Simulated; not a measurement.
Reactions of `COB(F)OC`.

Calculated with an electronic-structure code (gas phase, PBE0-D4/def2-TZVP geometries, no zero-point term in ΔE). CCSD(T)/CBS adds triple-zeta CCSD(T) − MP2 to the extrapolated MP2 energy (def2 sets, frozen cores). This one scheme is used for every species. For Se outer-core shells are correlated without core-valence functions, which leaves a few kJ/mol of doubt a bond. Scalar relativity is left out up to krypton. One conformer a species, not always the lowest. Close contacts that the SMILES don't draw, and that count in the energies: Al···S 2.55 Å in `F[CH](S)[AlH][SiH3]`; Al···F 1.99 Å in `F[CH](F)[AlH][SiH3]`.

Q: Order these by ΔE at CCSD(T)/CBS, lowest first. (An estimate is asked.)
A. `COB(F)OC` + NH₃ → `COB(N)OC` + H–F
B. `COB(F)OC` + `F[CH](S)[AlH][SiH3]` → `COB(S)OC` + `F[CH](F)[AlH][SiH3]`
C. `COB(F)OC` + CH₃OH → trimethyl borate + H–F
D. `COB(F)OC` + `C=CSC` → `C=CSCC` + `COB(O)F`
E. `COB(F)OC` + `[CH3][AlH2]` → `COB(F)[CH2][AlH2]` + CH₃OH
F. `COB(F)OC` + `OC(O)[SeH]` → `COC(O)[SeH]` + `COB(O)F`
G. `COB(F)OC` + NH₃ → `COB(N)F` + CH₃OH

A: D (-0.66 eV), F (-0.15 eV), C (+0.10 eV), G (+0.29 eV), A (+0.50 eV), E (+1.04 eV), B (+1.27 eV).

Largest T1 diagnostic: 0.014, for `F[CH](F)[AlH][SiH3]`.

Wall times of runs on species here: PBE0-D4/def2-TZVP vibrational analysis (12 runs), 1.2 s to 3.6 min each. They ran on 2 to 8 threads of various AMD EPYC, Arm Neoverse and Intel Xeon processors (where recorded), plus one NVIDIA H100 GPU for one of the runs. Some shared hosts and GPUs; development build.
